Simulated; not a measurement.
Values are calculated unless marked as measured or tabulated.
Md7+, configuration [Rn] 5f8 (the NIST ground configuration). Code: a radial shooting solver on a logarithmic mesh with Libxc functionals. Model: Dirac Kohn-Sham, BLYP, spin-unpolarised, spherical densities, finite nucleus; open shells fill j = l - 1/2 first; Fermi nuclear charge, rms radius 5.89 fm (estimated from 0.836 A^(1/3) + 0.57 fm).

Radial electron density D(r) = 4 pi r^2 rho(r):

r (bohr),D(r) (e/bohr)
0.0005739,19.56
0.0006627,23.50
0.0007654,28.11
0.0008839,33.50
0.001021,39.73
0.001179,46.89
0.001362,55.04
0.001572,64.20
0.001816,74.37
0.002097,85.47
0.002442,98.01
0.00282,110.4
0.003256,122.9
0.003761,135.0
0.004343,146.1
0.005016,155.4
0.005793,162.2
0.00669,166.0
0.007726,166.3
0.008923,163.4
0.01031,157.9
0.0119,151.4
0.01374,145.8
0.01587,143.7
0.01833,146.9
0.02117,156.1
0.02445,170.2
0.02824,185.4
0.03261,196.9
0.03766,199.9
0.04349,192.8
0.05063,178.2
0.05848,166.1
0.06753,164.2
0.07799,174.8
0.09007,191.0
0.104,198.7
0.1201,187.7
0.1387,161.5
0.1602,136.7
0.1851,129.6
0.2137,139.7
0.2468,149.2
0.285,139.9
0.3292,111.2
0.3802,79.38
0.4391,59.83
0.5071,54.01
0.5856,52.47
0.6763,47.30
0.781,38.31
0.902,29.22
1.05,21.76
1.213,16.19
1.401,11.12
1.617,6.621
1.868,3.260
2.157,1.283
2.491,0.3922
2.877,0.08973
3.323,0.01446
3.838,0.001540
4.432,0.0001035

D(r) has 4 maxima, at r = 0.00731, 0.0365, 0.103, 0.251 bohr, and minima at 0.0157, 0.0644, 0.181 bohr, inside which lie 2.13, 10.77, 30.27 electrons.

Timing: the run behind this needed 0.2 s (wall time) on one thread (processor not recorded).
